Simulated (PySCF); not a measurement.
H₂BeO₂ (SMILES [OH][Be][OH]), singlet, at a GFN2-xTB geometry (which makes Be–O–H almost linear, whereas the true molecule is bent at oxygen; the dipole moment and gap below belong to this wrong shape).

PySCF was given this input:
```python
from pyscf import gto, scf, dft
from pyscf.prop import polarizability

mol = gto.M(
    atom='''
Be    0.000984   -0.012223   -0.002060
O     1.016366    0.231914   -0.911399
H     1.700050    0.445902   -1.518987
O    -1.015826   -0.238629    0.910267
H    -1.708308   -0.343285    1.536281
''',
    basis='6-31+g*',
    charge=0,
    spin=0,
    verbose=4,
)

mf = dft.RKS(mol)
mf.xc = 'camb3lyp'
mf.kernel()
alpha = mf.Polarizability().polarizability()[2, 2]
print('alpha_zz =', alpha)
```

Problem. What HOMO-LUMO gap does CAMB3LYP/6-31+G*, polarisability run with PySCF give?

Solution. 10.44 eV

Problem. What is the computed dipole moment (CAMB3LYP/6-31+G*, polarisability)?

Solution. 0.17 D

Problem. Roughly what does it cost on one core?

Solution. very roughly 12 core-seconds.
